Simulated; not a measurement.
Results of a calculation; reference values are marked as such.
Exchange energies: the exact (Fock) value of the Kohn-Sham orbitals and density-functional approximations, as 100 (|E| - |E exact|)/|E exact|, negative where the magnitude is too small. Species: Rg [Rn] 5f14 6d10 7s1; Ra [Rn] 7s2. Level of theory: non-relativistic Kohn-Sham, PBE, spin-polarised, spherical densities, point nucleus (a radial shooting solver on a logarithmic mesh with Libxc functionals). Every spin shell is full or empty, so the densities are truly spherical. Functionals are evaluated on that one density, not self-consistently.

| functional | Rg | Ra |
|---|---|---|
| exact (hartree) | -586.915 | -401.304 |
| LDA | -3.29 | -3.69 |
| revPBE | -0.29 | -0.30 |
| RPBE | -0.26 | -0.27 |
| PW91 | +0.01 | 0.00 |
| PW86 | -0.52 | -0.46 |
| OPTX | +2.24 | +1.95 |
| AM05 | -3.15 | -3.51 |
| G96 | +0.45 | +0.43 |
| EV93 | -0.61 | -0.58 |
| TPSS | -0.52 | -0.49 |
| revTPSS | -0.90 | -0.93 |
| r2SCAN | -0.27 | -0.24 |
| Tao-Mo | -0.84 | -0.87 |
| MVS | +0.01 | +0.02 |

Of two timed runs behind this, the shorter took 0.45 s of wall time and the longer 0.54 s, on one thread (processor not recorded).
